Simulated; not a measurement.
Reactions of C2H4SSi (`[SiH3]C1=CS1`).

Calculated with an electronic-structure code (gas phase, PBE0-D4/def2-TZVP geometries, no zero-point term in ΔE). CCSD(T)/CBS is the MP2 limit (def2-TZVPP, def2-QZVPP) plus CCSD(T) − MP2 in def2-TZVPP, frozen cores. This one scheme is used for every species. For As, Ge outer-core shells are correlated without core-valence functions, which leaves a few kJ/mol of doubt a bond. Scalar relativity is left out up to krypton. Each species was taken in one conformer, which may not be the lowest. Close contacts that the SMILES don't draw, and that count in the energies: H···Al 1.90 Å in `C[Si]1([SiH3])[BH][AlH]1`.

Problem. Order these by ΔE at CCSD(T)/CBS, lowest first. (Estimate.)
A. `[SiH3]C1=CS1` + `C[Si]1(O)[BH][AlH]1` → `C[Si]1([SiH3])[BH][AlH]1` + `OC1=CS1`
B. `[SiH3]C1=CS1` + `N[Si](N)(F)F` → `N[SiH2]C1=CS1` + `N[SiH](F)F`
C. `[SiH3]C1=CS1` + `Cl[SiH2][GeH2][Cl]` → `[SiH3][GeH2][Cl]` + `Cl[SiH2]C1=CS1`
D. `[SiH3]C1=CS1` + `O[AsH]O` → `O[AsH][SiH3]` + `OC1=CS1`
E. `[SiH3]C1=CS1` + `NCOCF` → `FCOC[SiH3]` + `NC1=CS1`
F. `[SiH3]C1=CS1` + `CC[Si]OC` → `CC[Si]O[SiH3]` + `CC1=CS1`
G. `[SiH3]C1=CS1` + NH₃ → `NC1=CS1` + SiH₄
H. `[SiH3]C1=CS1` + `NC1=CN1` → `[SiH3]C1=CN1` + `NC1=CS1`

Solution. F (-1.54 eV), C (-0.09 eV), H (+0.09 eV), B (+0.26 eV), E (+0.52 eV), G (+0.75 eV), D (+1.04 eV), A (+1.68 eV).

Largest T1 diagnostic: 0.016, for `C[Si]1([SiH3])[BH][AlH]1`.

Wall-clock times of runs on species here (4 to 13 atoms): PBE0-D4/def2-TZVPP single point (22 runs), 0.45 to 12 s each; PBE0-D4/def2-TZVP vibrational analysis (19 runs), 7.5 s to 6.4 min each. They ran on 2 to 4 threads of various AMD EPYC, Arm Neoverse and Intel Xeon processors (where recorded). Some hosts were shared, so the times are rough. The program was a development build.
